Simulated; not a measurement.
Rf2+, configuration [Rn] 5f14 7s2.

All-electron calculation, Dirac Kohn-Sham, PBEsol, spin-unpolarised, spherical densities, finite nucleus; Fermi nuclear charge, rms radius 5.95 fm (estimated from 0.836 A^(1/3) + 0.57 fm). Program: a radial shooting solver on a logarithmic mesh with Libxc functionals.

Energy parts (hartree):
part                        energy
total                  -38703.3792
kinetic                 51334.6325
electron-nucleus      -103522.1026
Hartree                 14080.2668
exchange-correlation     -596.1759

Orbitals (lengths in bohr, moments of r in powers of bohr; <r^-3> diverges for s and p1/2; r(max) is where P^2 peaks):
orbital  occ.  eigenvalue (hartree)    r(max)       <r^4>  <r^-3>
1s1/2       2             -5773.014  0.006359   9.903e-08       -
2s1/2       2             -1133.156   0.03979  0.00001251       -
2p1/2       2             -1099.841   0.02713   6.797e-06       -
2p3/2       4             -835.6909   0.03777  0.00001646   55690
3s1/2       2             -297.3089    0.1134   0.0004455       -
3p1/2       2             -281.4828    0.1039   0.0003666       -
3p3/2       4             -218.7117    0.1247   0.0006950   14600
3d3/2       4             -193.8455   0.09487   0.0004256    2631
3d5/2       6             -182.1808    0.1002   0.0005052    1864
4s1/2       2             -81.47474    0.2511    0.008550       -
4p1/2       2             -73.96307    0.2457    0.008399       -
4p3/2       4             -56.62292    0.2846     0.01470    4119
4d3/2       4             -44.81648    0.2708     0.01439   715.4
4d5/2       6             -41.81570    0.2813     0.01661   490.4
4f5/2       6             -26.25661    0.2329     0.01470   129.6
4f7/2       8             -25.40387    0.2373     0.01572   119.0
5s1/2       2             -19.80821    0.5064      0.1337       -
5p1/2       2             -16.61167    0.5144      0.1512       -
5p3/2       4             -11.95506    0.5905      0.2690    1097
5d3/2       4              -7.28631    0.6197      0.3957   166.0
5d5/2       6              -6.60659    0.6429      0.4663   111.2
5f5/2       6              -1.38113    0.7356       2.051   17.59
5f7/2       8              -1.27094    0.7514       2.371   15.64
6s1/2       2              -3.50763     1.049       3.041       -
6p1/2       2              -2.50795     1.125       4.610       -
6p3/2       4              -1.74253     1.339       9.967   166.6
6d3/2       0              -0.70281     1.757       48.08   12.62
6d5/2       0              -0.65309     1.861       59.90   7.972
7s1/2       2              -0.74732     2.546       113.7       -
7p1/2       0              -0.54252     2.965       219.1       -
7p3/2       0              -0.44533     3.495       400.2   23.07

The highest occupied level is 7s1/2 at -20.336 eV. The electron density at the nucleus is 1.716e+07 e/bohr^3.

Timing: the calculation behind this took 0.3 s on one thread (processor not recorded).
